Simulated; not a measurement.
C2H8GaNO2, SMILES `C[N](C)[Ga]([OH])[OH]`. Charge 0, multiplicity 1.

Z-matrix (Å, degrees):
```
C
N 1 1.437
H 1 1.100 2 111.7
H 1 1.093 2 111.2 3 -120.0
H 1 1.100 2 111.7 3 120.1
C 2 1.441 1 113.9 3 -60.0
Ga 2 1.806 1 124.3 3 119.9
H 6 1.091 2 110.7 1 180.0
H 6 1.100 2 111.5 1 -59.9
H 6 1.100 2 111.5 1 59.9
O 7 1.779 2 118.0 1 -180.0
O 7 1.785 2 125.3 1 0.0
H 11 0.959 7 112.7 2 180.0
H 12 0.959 7 115.0 2 -0.0
```

(1) What are the harmonic wavenumbers in cm⁻¹ at PBE0-D4/def2-TZVP (finite differences of forces, unscaled)? (Estimate.)

(2) Is this a minimum?

(3) Give the ideal-gas thermochemistry at 298.15 K and 1 bar (rigid rotor, harmonic oscillator; point group Cs, symmetry number 1).

(4) Rotational constants (cm⁻¹)?

Results:

(1) Computed: 69, 107, 115, 175, 177, 219, 250, 266, 278, 316, 324, 571, 690, 717, 821, 860, 1024, 1097, 1121, 1163, 1249, 1316, 1444, 1465, 1470, 1478, 1501, 1520, 2975, 2981, 3011, 3021, 3099, 3124, 3907, 3914.

(2) Yes, all 36 modes are real.

(3) Zero-point energy 286.1 kJ/mol; H(298) − E = 314.0 kJ/mol; entropy 399.7 J/(mol·K), of which translation 171.2, rotation 116.7, vibration 111.9; G(298) − E = 194.8 kJ/mol. Modes under 100 cm⁻¹ are hindered rotations or soft bends, so the harmonic entropy is rough.

(4) 0.1255, 0.06571, 0.04384.

Wall-clock times of runs on this molecule (14 atoms): PBE0-D4/def2-TZVP relaxation, 80 s; PBE0-D4/def2-TZVP vibrational analysis, 7.8 min. They ran on 4 threads of Arm Neoverse V1. The hosts were shared, so the times are rough. The program was a development build.
